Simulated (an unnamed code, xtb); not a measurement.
## Ranking isomers of CH4BFSe

7 gas-phase structures of CH4BFSe, found in a search over its isomers (lower ones may exist). Each was relaxed with GFN2-xTB; where two conformers were screened, the lower at r2SCAN-D4/def2-SVP//GFN2-xTB is listed:

A. `C[Se]BF`, a singlet
B. `FBC[SeH]`, a singlet
C. `CB[Se]F`, a singlet
D. `C=[Se+][BH2-]F`, a singlet
E. `FCB[SeH]`, a singlet
F. `CB(F)[SeH]`, a singlet
G. `B[Se]CF`, a singlet

Make a reasoned guess at their ranking by r2SCAN-D4/def2-SVP//GFN2-xTB single-point energy.

Calculated order at r2SCAN-D4/def2-SVP//GFN2-xTB: F (0.0), A (16.0), B (29.0), E (55.8), C (61.8), D (64.0), G (69.8) kcal/mol.

Energies above the lowest of each column, in kcal/mol; the last columns are at r2SCAN-D4/def2-SVP geometries and were run for some of them only (a dash: not run or not comparable):

| structure | GFN2-xTB | HF/STO-3G | r2SCAN-D4/def2-SVP//GFN2-xTB | r2SCAN-D4/def2-SVP | CCSD(T)/def2-TZVP |
| --- | --- | --- | --- | --- | --- |
| F | 0.0 | 0.0 | 0.0 | 0.0 | 0.0 |
| A | 0.5 | 7.5 | 16.0 | 15.9 | 12.5 |
| B | 17.4 | 28.6 | 29.0 | 28.5 | 26.1 |
| E | 33.5 | 51.9 | 55.8 | – | – |
| C | 24.9 | 65.1 | 61.8 | – | – |
| D | 36.6 | 83.8 | 64.0 | – | – |
| G | 35.3 | 57.1 | 69.8 | – | – |

Every level run on F puts it lowest or level with the lowest. Some further structures that were screened fall inside this span and aren't listed. Flexible structures stand in one conformer each, not always the lowest. Frequencies (r2SCAN-D4/def2-SVP) were run for A, B, F alone.

Over these structures GFN2-xTB departs from r2SCAN-D4/def2-SVP//GFN2-xTB by 10.4 kcal/mol on average once a common shift is removed. The r2SCAN-D4/def2-SVP//GFN2-xTB energy: about 1.7 s on a shared host (unnamed code, xtb 6.7.1).

Hardware for the timed runs behind this: 2 threads of Arm Neoverse V1. The machines were shared with other jobs. The unnamed code was a development build.
